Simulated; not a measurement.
Sg0.5+, configuration [Rn] 5f14 6d4 7s1.5 (fractional occupations, a model configuration).

Method: scalar-relativistic Kohn-Sham, r2SCAN, spin-unpolarised, spherical densities, finite nucleus; meta-GGA in the generalised Kohn-Sham scheme; Fermi nuclear charge, rms radius 5.97 fm (estimated from 0.836 A^(1/3) + 0.57 fm); computed with a radial shooting solver on a logarithmic mesh with Libxc functionals.

Energy parts (hartree):
part                        energy
total                  -40459.2750
kinetic                 51261.2401
electron-nucleus      -105768.5963
Hartree                 14661.9827
exchange-correlation     -613.9016

Orbitals (lengths in bohr, moments of r in powers of bohr; r(max) is where P^2 peaks):
| orbital | occ. | eigenvalue (hartree) | <1/r> | r(max) | <r^2> |
|---|---|---|---|---|---|
| 1s | 2 | -6095.760 | 163.2 | 0.006074 | 0.0001702 |
| 2s | 2 | -1209.946 | 38.59 | 0.03812 | 0.002492 |
| 2p | 6 | -942.9789 | 29.10 | 0.03432 | 0.002455 |
| 3s | 2 | -319.7357 | 13.95 | 0.1093 | 0.01607 |
| 3p | 6 | -247.6773 | 11.36 | 0.1160 | 0.01853 |
| 3d | 10 | -198.5088 | 10.31 | 0.09582 | 0.01570 |
| 4s | 2 | -88.65074 | 6.107 | 0.2424 | 0.07220 |
| 4p | 6 | -65.22067 | 5.123 | 0.2664 | 0.08851 |
| 4d | 10 | -46.39461 | 4.600 | 0.2690 | 0.09557 |
| 4f | 14 | -28.14438 | 4.249 | 0.2286 | 0.08823 |
| 5s | 2 | -21.63472 | 2.846 | 0.4887 | 0.2880 |
| 5p | 6 | -14.03621 | 2.381 | 0.5522 | 0.3777 |
| 5d | 10 | -7.37408 | 2.020 | 0.6103 | 0.4969 |
| 6s | 2 | -3.52355 | 1.241 | 1.001 | 1.314 |
| 6p | 6 | -1.65832 | 0.9482 | 1.219 | 2.119 |
| 5f | 14 | -1.25004 | 1.523 | 0.7019 | 0.8816 |
| 7s | 1.5 | -0.37492 | 0.4325 | 2.514 | 9.559 |
| 6d | 4 | -0.26307 | 0.5720 | 1.719 | 6.093 |

The highest occupied level is 6d at -7.159 eV. Summed over all electrons, <r^2> = 77.39 bohr^2, which gives a Langevin (diamagnetic) susceptibility term of -61.3 x 10^-6 cm^3/mol. The electron density at the nucleus is 2.34e+07 e/bohr^3 (large components only). The density falls to 0.001 e/bohr^3 at r = 4.60 bohr.

Run time: the run behind this took 0.17 s (wall time) on one thread (processor not recorded).
